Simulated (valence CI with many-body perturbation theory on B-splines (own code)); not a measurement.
# Mt CV: calculated level list

Calculated by relativistic CI+MBPT: three valence electrons over a frozen Dirac-Fock core [He], radial functions for each j: 11 s, 11 p, 9 d, 7 f, 5 g, 2 h, 1 i, with the one-electron correlation potential Σ1, the two-electron term Σ2, the three-electron term Σ3, Breit, model QED; selected CI, second order for the rest (own B-spline code, finite nucleus).

The last digits are not significant, and no measured levels were compared; by estimate large intervals hold to a few tenths of a per cent, small ones and those within an open d or f shell to about a per cent.

Levels 91 to 98 of 98, with energies above the lowest level, (2s^2 2p1/2) J=1/2. "Leading %" is the weight of the configuration and term that name the level; weights of strongly mixed levels are sums over their largest components and can fall short. In the jj column 3d3/2^4 stands for four electrons in 3d with j = 3/2.

```json
{"No.": "91", "Configuration": "2s2p4f", "Term": "⁴F", "J": "7/2", "E (× 10³ cm⁻¹)": "324140", "Leading %": "26", "g": "1.134", "Leading jj": "2s 2p1/2 4f7/2 (100 %)", "Second component": "25 % 2s2p4f ⁴D"}
{"No.": "92", "Configuration": "2s2p4f", "Term": "²G", "J": "9/2", "E (× 10³ cm⁻¹)": "324450", "Leading %": "44", "g": "1.143", "Leading jj": "2s 2p1/2 4f7/2 (100 %)", "Second component": "31 % 2s2p4f ⁴G"}
{"No.": "93", "Configuration": "2s2p4f", "Term": "²F", "J": "7/2", "E (× 10³ cm⁻¹)": "324460", "Leading %": "31", "g": "1.120", "Leading jj": "2s 2p1/2 4f7/2 (100 %)", "Second component": "30 % 2s2p4f ⁴D"}
{"No.": "94", "Configuration": "2s2p4f", "Term": "²D", "J": "5/2", "E (× 10³ cm⁻¹)": "324470", "Leading %": "42", "g": "1.100", "Leading jj": "2s 2p1/2 4f7/2 (100 %)", "Second component": "26 % 2s2p4f ²F"}
{"No.": "95", "Configuration": "2p²4p", "Term": "²P°", "J": "3/2", "E (× 10³ cm⁻¹)": "325250", "Leading %": "37", "g": "1.313", "Leading jj": "2p1/2^2 4p3/2 (98 %)", "Second component": "18 % 2p²4p ⁴D°"}
{"No.": "96", "Configuration": "2p²4d", "Term": "²D", "J": "3/2", "E (× 10³ cm⁻¹)": "325450", "Leading %": "44", "g": "0.779", "Leading jj": "2p1/2^2 4d3/2 (98 %)", "Second component": "31 % 2p²4d ⁴F"}
{"No.": "97", "Configuration": "2p²4d", "Term": "²D", "J": "5/2", "E (× 10³ cm⁻¹)": "327600", "Leading %": "38", "g": "1.181", "Leading jj": "2p1/2^2 4d5/2 (98 %)", "Second component": "17 % 2p²4d ⁴D"}
{"No.": "98", "Configuration": "2p²4f", "Term": "²F°", "J": "5/2", "E (× 10³ cm⁻¹)": "327660", "Leading %": "43", "g": "0.837", "Leading jj": "2p1/2^2 4f5/2 (98 %)", "Second component": "28 % 2p²4f ⁴G°"}
```

The calculation behind this took 92 s on one thread of Intel Xeon Platinum 8488C (Sapphire Rapids). The host was shared, so the time is rough.
